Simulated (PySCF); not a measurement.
**Electrostatic potential from atomic charges**

Species: `[SiH2]([Si@H](CC)[SiH3])[SiH3]`. Coordinates (GFN2-xTB, Å) and charges (e) from the PBE0/pcSseg-1 density (PySCF):

| atom | x | y | z | Mulliken | IAO | Hirshfeld | ESP-fitted |
| --- | --- | --- | --- | --- | --- | --- | --- |
| C1 | -1.599 | -1.883 | 0.121 | -0.2830 | -0.4053 | -0.1164 | -0.2587 |
| C2 | -1.082 | -0.901 | -0.921 | -0.5571 | -0.5046 | -0.1546 | +0.0139 |
| Si3 | -0.821 | 0.865 | -0.221 | +0.1116 | +0.3218 | +0.1873 | +0.1213 |
| Si4 | -0.043 | 2.226 | -1.931 | +0.2482 | +0.2886 | +0.2076 | +0.1338 |
| Si5 | 0.565 | 0.689 | 1.651 | -0.0414 | +0.1295 | +0.1447 | +0.1277 |
| Si6 | 2.407 | -0.684 | 1.367 | +0.2175 | +0.2962 | +0.2142 | +0.2346 |
| H7 | -1.781 | -2.863 | -0.319 | +0.1227 | +0.1442 | +0.0426 | +0.0744 |
| H8 | -0.878 | -2.003 | 0.929 | +0.1320 | +0.1318 | +0.0334 | +0.0596 |
| H9 | -2.532 | -1.526 | 0.551 | +0.1222 | +0.1389 | +0.0391 | +0.0710 |
| H10 | -0.142 | -1.278 | -1.331 | +0.1490 | +0.1403 | +0.0339 | +0.0097 |
| H11 | -1.787 | -0.866 | -1.754 | +0.1487 | +0.1461 | +0.0385 | +0.0290 |
| H12 | -2.181 | 1.302 | 0.172 | +0.0003 | -0.0894 | -0.0762 | -0.0677 |
| H13 | -0.967 | 2.425 | -3.051 | -0.0561 | -0.0925 | -0.0713 | -0.0520 |
| H14 | 1.193 | 1.698 | -2.520 | -0.0636 | -0.0995 | -0.0766 | -0.0665 |
| H15 | 0.279 | 3.561 | -1.424 | -0.0601 | -0.0995 | -0.0780 | -0.0577 |
| H16 | -0.190 | 0.263 | 2.843 | -0.0092 | -0.0776 | -0.0722 | -0.0684 |
| H17 | 1.012 | 2.045 | 2.015 | -0.0140 | -0.0806 | -0.0765 | -0.0739 |
| H18 | 3.268 | -0.816 | 2.544 | -0.0489 | -0.0898 | -0.0699 | -0.0723 |
| H19 | 2.014 | -2.048 | 0.998 | -0.0627 | -0.1009 | -0.0743 | -0.0744 |
| H20 | 3.259 | -0.196 | 0.278 | -0.0560 | -0.0977 | -0.0753 | -0.0833 |

Points outside the species (Å): A (1.0, -9.3, -2.5); B (-0.2, 5.9, 2.2); C (-4.1, 7.5, -6.9).

Task: Find the potential V = 14.3996 V·Å × Σ q/r of each set of charges at these points.

Result: In volts:

```csv
point,nearest atom,distance (Å),Mulliken,IAO,Hirshfeld,ESP-fitted
A,H7,7.34,-0.013,-0.012,+0.002,+0.021
B,H17,4.05,+0.027,+0.053,+0.013,-0.034
C,H13,7.10,+0.008,+0.004,-0.005,-0.011
```

Task: How far are the other sets from the ESP-fitted one at these points?

Result: Root-mean-square difference: Hirshfeld 0.029 V, Mulliken 0.042 V, IAO 0.054 V. The ESP scheme fits charges at the nuclei, held to the total charge, to the electrostatic potential on points at 1.4 to 2.0 times the van der Waals radii.

Task: What energy would a point charge of +2 e have at B in the field of the ESP charges, leaving out polarisation?

Result: -0.068 eV = -6.5 kJ/mol, an attraction.

The structure is a single GFN2-xTB conformer in the gas phase; no vibrational or solvent corrections.

The values belong to the conformer `[CH3:1][CH2:2][Si@H:3]([SiH3:4])[SiH2:5][SiH3:6]`: C1–C2–Si3–Si4 180°, C2–Si3–Si5–Si6 45°.

The PBE0/pcSseg-1 NMR shielding run behind this (20 atoms in its input) took 62 s of wall time on one thread of Arm Neoverse N1, with a peak memory of 0.9 GiB. The host was shared, so the time is rough.
